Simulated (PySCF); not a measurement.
PySCF input (TPSSh/def2-TZVPD):

```python
from pyscf import gto, scf, dft

mol = gto.M(
    atom='''
    C    -1.81218320   -0.07437759    0.06289324
    C    -0.69933297   -1.06281464    0.05701123
    C     0.60559246   -0.77883360    0.00442750
    C     1.11177589    0.55096639   -0.05458415
    N     1.53455686    1.62270152   -0.10263921
    H    -1.44971488    0.95155968    0.01830297
    H    -2.47816369   -0.24824584   -0.78690246
    H    -2.41965627   -0.19279634    0.96448427
    H    -0.97615882   -2.11104047    0.09944615
    H     1.34668257   -1.56803100    0.00465665
    ''',
    basis='def2-tzvpd',
    charge=0,
    spin=0,
    verbose=4,
)

mf = dft.RKS(mol, xc='tpssh').density_fit(auxbasis='def2-universal-jkfit')
mf.grids.level = 3
mf.conv_tol = 1e-9
mf.max_cycle = 100
mf.max_memory = 1500
mf.kernel()
if not mf.converged:
    mf = mf.newton()
    mf.kernel(mf.make_rdm1())
mf.analyze()
```

Output:

```
PySCF version 2.14.0

[INPUT] verbose = 4
[INPUT] num. atoms = 10
[INPUT] num. electrons = 36
[INPUT] charge = 0
[INPUT] spin (= nelec alpha-beta = 2S) = 0
[INPUT] symmetry False subgroup None
[INPUT] Mole.unit = angstrom
[INPUT] Symbol           X                Y                Z      unit          X                Y                Z       unit  Magmom
[INPUT]  1 C     -1.812183200000  -0.074377590000   0.062893240000 AA   -3.424529935538  -0.140553274905   0.118850998687 Bohr   0.0
[INPUT]  2 C     -0.699332970000  -1.062814640000   0.057011230000 AA   -1.321547783179  -2.008428590778   0.107735610725 Bohr   0.0
[INPUT]  3 C      0.605592460000  -0.778833600000   0.004427500000 AA    1.144403892502  -1.471782200609   0.008366762417 Bohr   0.0
[INPUT]  4 C      1.111775890000   0.550966390000  -0.054584150000 AA    2.100951943995   1.041175580940  -0.103149094242 Bohr   0.0
[INPUT]  5 N      1.534556860000   1.622701520000  -0.102639210000 AA    2.899892187973   3.066461454715  -0.193959996542 Bohr   0.0
[INPUT]  6 H     -1.449714880000   0.951559680000   0.018302970000 AA   -2.739564081907   1.798187186379   0.034587600566 Bohr   0.0
[INPUT]  7 H     -2.478163690000  -0.248245840000  -0.786902460000 AA   -4.683050665942  -0.469116649163  -1.487030136147 Bohr   0.0
[INPUT]  8 H     -2.419656270000  -0.192796340000   0.964484270000 AA   -4.572487665887  -0.364332280419   1.822611121751 Bohr   0.0
[INPUT]  9 H     -0.976158820000  -2.111040470000   0.099446150000 AA   -1.844672823879  -3.989288326173   0.187925987642 Bohr   0.0
[INPUT] 10 H      1.346682570000  -1.568031000000   0.004656650000 AA    2.544861234025  -2.963149144828   0.008799793158 Bohr   0.0

nuclear repulsion = 142.244365627617
number of shells = 90
number of NR pGTOs = 315
number of NR cGTOs = 230
basis = def2-tzvpd
ecp = {}

******** <class 'pyscf.df.df_jk.DFRKS'> ********
method = DFRKS
initial guess = minao
damping factor = 0
level_shift factor = 0
DIIS = <class 'pyscf.scf.diis.CDIIS'>
diis_start_cycle = 1
diis_space = 8
diis_damp = 0
SCF conv_tol = 1e-09
SCF conv_tol_grad = None
SCF max_cycles = 100
direct_scf = False
XC library pyscf.dft.libxc version 7.1.2
    S. Lehtola, C. Steigemann, M. J. T. Oliveira, and M. A. L. Marques,  SoftwareX 7, 1–5 (2018)
XC functionals = tpssh
    V. N. Staroverov, G. E. Scuseria, J. Tao, and J. P. Perdew,  J. Chem. Phys. 119, 12129 (2003)
radial grids:
    Treutler-Ahlrichs [JCP 102, 346 (1995); DOI:10.1063/1.469408] (M4) radial grids

becke partition: Becke, JCP 88, 2547 (1988); DOI:10.1063/1.454033
pruning grids: <function nwchem_prune>
grids dens level: 3
symmetrized grids: False
atomic radii adjust function: <function treutler_atomic_radii_adjust>
small_rho_cutoff = 0
Set gradient conv threshold to 3.16228e-05
Initial guess from minao.
tot grids = 119416
******** <class 'pyscf.df.df.DF'> ********
auxbasis = def2-universal-jkfit
init E= -210.662157579118
[...]
cycle= 10 E= -210.243952938468  delta_E= -5.87e-10  |g|= 1.35e-05  |ddm|= 0.000121
  HOMO = -0.269402182840729  LUMO = -0.0664123915976447  gap/eV = 5.52363
Extra cycle  E= -210.243952938333  delta_E= 1.35e-10  |g|= 2.76e-05  |ddm|= 5.78e-05
converged SCF energy = -210.243952938333
**** SCF Summaries ****
Total Energy =                        -210.243952938333251
Nuclear Repulsion Energy =             142.244365627617043
One-electron Energy =                 -563.389249422478542
Two-electron Energy =                  210.900930856528220
Two-electron Coulomb Energy =          241.358950873865950
DFT Exchange-Correlation Energy =      -30.458020017337731
HOMO-LUMO gap [eV] =                     5.523633567634775
**** MO energy ****
MO #1   energy= -14.2467311208501  occ= 2
MO #2   energy= -10.1585545659515  occ= 2
MO #3   energy= -10.1577882172639  occ= 2
MO #4   energy= -10.1470845041332  occ= 2
MO #5   energy= -10.1314941945589  occ= 2
MO #6   energy= -0.887259362614365 occ= 2
MO #7   energy= -0.813193045531364 occ= 2
MO #8   energy= -0.716289654030575 occ= 2
MO #9   energy= -0.610965073447368 occ= 2
MO #10  energy= -0.503391590033346 occ= 2
MO #11  energy= -0.474749317006326 occ= 2
MO #12  energy= -0.425438714575662 occ= 2
MO #13  energy= -0.391750230133785 occ= 2
MO #14  energy= -0.379668760934251 occ= 2
MO #15  energy= -0.360311704852469 occ= 2
MO #16  energy= -0.344302552462216 occ= 2
MO #17  energy= -0.322826399910757 occ= 2
MO #18  energy= -0.269402182840729 occ= 2
MO #19  energy= -0.0664123915976447 occ= 0
MO #20  energy= -0.00789357557894719 occ= 0
MO #21  energy= 0.0142514792179142 occ= 0
MO #22  energy= 0.0280587871841094 occ= 0
MO #23  energy= 0.0366927060624753 occ= 0
MO #24  energy= 0.0621382470013134 occ= 0
MO #25  energy= 0.0670946024086583 occ= 0
MO #26  energy= 0.0836011298201209 occ= 0
MO #27  energy= 0.0883357635695311 occ= 0
MO #28  energy= 0.0981416318636469 occ= 0
MO #29  energy= 0.115094431527925  occ= 0
MO #30  energy= 0.123128088692327  occ= 0
MO #31  energy= 0.126349454209334  occ= 0
MO #32  energy= 0.129818624780537  occ= 0
MO #33  energy= 0.144529365815793  occ= 0
MO #34  energy= 0.15957090941164   occ= 0
MO #35  energy= 0.178867506509714  occ= 0
MO #36  energy= 0.188403604199284  occ= 0
MO #37  energy= 0.190378081902208  occ= 0
MO #38  energy= 0.195929523890888  occ= 0
MO #39  energy= 0.197670387005495  occ= 0
MO #40  energy= 0.217076350626136  occ= 0
MO #41  energy= 0.23095088197664   occ= 0
MO #42  energy= 0.2331132937855    occ= 0
MO #43  energy= 0.243120944739681  occ= 0
MO #44  energy= 0.261810130737202  occ= 0
MO #45  energy= 0.262987215699245  occ= 0
MO #46  energy= 0.270707096662618  occ= 0
MO #47  energy= 0.271707725710052  occ= 0
MO #48  energy= 0.276418609146811  occ= 0
MO #49  energy= 0.288847489704347  occ= 0
MO #50  energy= 0.29327275718157   occ= 0
MO #51  energy= 0.304977504935286  occ= 0
MO #52  energy= 0.3233031921877    occ= 0
MO #53  energy= 0.332522251510586  occ= 0
MO #54  energy= 0.337403851817616  occ= 0
MO #55  energy= 0.341165964387011  occ= 0
MO #56  energy= 0.353813166466952  occ= 0
MO #57  energy= 0.36784729163813   occ= 0
MO #58  energy= 0.374810362639253  occ= 0
MO #59  energy= 0.384466330789932  occ= 0
MO #60  energy= 0.393728687096498  occ= 0
MO #61  energy= 0.405743026065274  occ= 0
MO #62  energy= 0.412396439676005  occ= 0
MO #63  energy= 0.419314843135558  occ= 0
MO #64  energy= 0.438382755191829  occ= 0
MO #65  energy= 0.445321729573735  occ= 0
MO #66  energy= 0.448118380224236  occ= 0
MO #67  energy= 0.454548404155567  occ= 0
MO #68  energy= 0.467325014790099  occ= 0
MO #69  energy= 0.477032292820502  occ= 0
MO #70  energy= 0.482576407958347  occ= 0
MO #71  energy= 0.486888411336222  occ= 0
MO #72  energy= 0.510637623454313  occ= 0
MO #73  energy= 0.521371934301568  occ= 0
MO #74  energy= 0.537366755440812  occ= 0
MO #75  energy= 0.558694751760633  occ= 0
MO #76  energy= 0.568375213195296  occ= 0
MO #77  energy= 0.575324167561749  occ= 0
MO #78  energy= 0.580213254137297  occ= 0
MO #79  energy= 0.599791826364284  occ= 0
MO #80  energy= 0.619271639847436  occ= 0
MO #81  energy= 0.626653957376871  occ= 0
MO #82  energy= 0.627287386290315  occ= 0
MO #83  energy= 0.642991793419969  occ= 0
MO #84  energy= 0.660224511444888  occ= 0
MO #85  energy= 0.66811788828545   occ= 0
MO #86  energy= 0.67296132015132   occ= 0
MO #87  energy= 0.673516920934808  occ= 0
MO #88  energy= 0.683059301684696  occ= 0
MO #89  energy= 0.702947448169119  occ= 0
MO #90  energy= 0.707924591282298  occ= 0
MO #91  energy= 0.729614751767075  occ= 0
MO #92  energy= 0.739778269516115  occ= 0
MO #93  energy= 0.751597283458698  occ= 0
MO #94  energy= 0.763786209162965  occ= 0
MO #95  energy= 0.767779237608753  occ= 0
MO #96  energy= 0.799044712430757  occ= 0
MO #97  energy= 0.807837334091022  occ= 0
MO #98  energy= 0.860690220235786  occ= 0
MO #99  energy= 0.862704541362698  occ= 0
MO #100 energy= 0.870911517315078  occ= 0
MO #101 energy= 0.873507369258801  occ= 0
MO #102 energy= 0.923850534671604  occ= 0
MO #103 energy= 0.936080978252935  occ= 0
MO #104 energy= 0.966042462228672  occ= 0
MO #105 energy= 0.99517301340157   occ= 0
MO #106 energy= 1.01057603544583   occ= 0
MO #107 energy= 1.05078859265981   occ= 0
[...]
```
